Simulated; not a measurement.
Zero-point energy: HF/STO-3G against CCSD(T) for 8 period-4 main-group species (kcal/mol; each level at its own relaxed geometries; where no basis is named, def2-TZVP; correlated levels with the program's default frozen cores; DFT functionals carry a dispersion term only where D3 is named; B3LYP without a tag has the VWN-RPA local term).

```json
[
 {"species": "[GaH2]+, singlet", "quantity": "harmonic zero-point energy", "HF/STO-3G": "8.77", "B3LYP/6-31G*": "7.73", "MP2": "8.29", "CCSD(T)": "8.02", "HF/STO-3G − CCSD(T)": "+0.76"},
 {"species": "[GaHF]+, singlet", "quantity": "harmonic zero-point energy", "HF/STO-3G": "6.44", "B3LYP/6-31G*": "5.45", "MP2": "5.76", "CCSD(T)": "5.62", "HF/STO-3G − CCSD(T)": "+0.82"},
 {"species": "[GeH3]+, singlet", "quantity": "harmonic zero-point energy", "HF/STO-3G": "14.56", "B3LYP/6-31G*": "12.97", "MP2": "13.67", "CCSD(T)": "13.33", "HF/STO-3G − CCSD(T)": "+1.23"},
 {"species": "hydrogen selenide, singlet", "quantity": "harmonic zero-point energy", "HF/STO-3G": "10.30", "B3LYP/6-31G*": "8.46", "MP2": "8.81", "CCSD(T)": "8.59", "HF/STO-3G − CCSD(T)": "+1.71"},
 {"species": "[AsH4]+, singlet", "quantity": "harmonic zero-point energy", "HF/STO-3G": "23.19", "B3LYP/6-31G*": "20.25", "MP2": "20.96", "CCSD(T)": "20.51", "HF/STO-3G − CCSD(T)": "+2.68"},
 {"species": "[GeHO]+, singlet", "quantity": "harmonic zero-point energy", "HF/STO-3G": "9.91", "B3LYP/6-31G*": "6.90", "MP2": "7.28", "CCSD(T)": "7.24", "HF/STO-3G − CCSD(T)": "+2.68"},
 {"species": "GeH4, singlet", "quantity": "harmonic zero-point energy", "HF/STO-3G": "21.96", "B3LYP/6-31G*": "18.33", "MP2": "19.21", "CCSD(T)": "18.78", "HF/STO-3G − CCSD(T)": "+3.18"},
 {"species": "AsH5, singlet", "quantity": "harmonic zero-point energy", "HF/STO-3G": "31.22", "B3LYP/6-31G*": "23.50", "MP2": "24.94", "CCSD(T)": "24.15", "HF/STO-3G − CCSD(T)": "+7.07"}
]
```

Over these rows HF/STO-3G lies above CCSD(T) in 8 and below it in 0. Mean signed difference +2.51 kcal/mol (median +2.20), mean absolute 2.51 kcal/mol. Range: +0.76 ([GaH2]+, singlet) to +7.07 (AsH5, singlet); the mean absolute value is 18.9 % of the mean CCSD(T) value.

CCSD(T) is a level with limits of its own, so these are differences from it and not errors. Atoms up to krypton are treated without relativity. How the rows were picked: each rests on the lowest structure that CCSD(T) found for a species, here main-group singlets alone, and only if it has the bonds drawn (isomer and cluster sets apart). 12 such values of this class stand on points that pass the checks (modes over 15 cm⁻¹, clear bonding, no singlet with degenerate open orbitals and, where defined, T1 under 0.022 for singlets or 0.03 for open shells and <S²> within 0.1 of the pure value); d metals and atoms beyond krypton are not taken. For 9 of them HF/STO-3G reaches like points (same bonds, angles within 12°, torsions within 30°, angle sums at three-coordinate atoms within 8°) that pass too; the other 3 are left out, so the spread may be understated. These 8, one a species, are a random draw from those not tabulated elsewhere. Differences are taken before rounding.
